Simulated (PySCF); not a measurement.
## Trend along the second period: MAc molecules

PBE with double-zeta basis sets in PySCF, for the lowest determinant that a PBE0 search found; no spin–orbit coupling. De refers to high-spin ground-configuration atoms. A positive dipole means M(−)Ac(+).

```
M         basis  state (unpaired electrons)  Re (Å)  ωe (cm⁻¹)  De (eV)  μ (D)
B  ANO-RCC-VDZP        quintet (σ ↑↑, π ↑↑)   2.471        497     2.62   4.80
C  ANO-RCC-VDZP         quartet (σ ↑↑, π ↑)   2.228        620     3.77   4.98
N  ANO-RCC-VDZP              triplet (σ ↑↑)   2.032        718     4.16   4.85
O  ANO-RCC-VDZP               doublet (σ ↑)   1.983        735     7.36   5.18
F  ANO-RCC-VDZP      singlet (closed shell)   2.138        519     7.01   2.67
```

The shortest bond is that of AcO (1.983 Å), the longest that of AcB (2.471 Å).

The state changes along the series, so neighbouring rows are not always alike in their bonding.

Spin–orbit coupling is left out, which matters for elements this heavy, above all for dissociation energies. The state is the lowest single determinant that the PBE0 search found; with open d or f shells the true ground state can be another one.
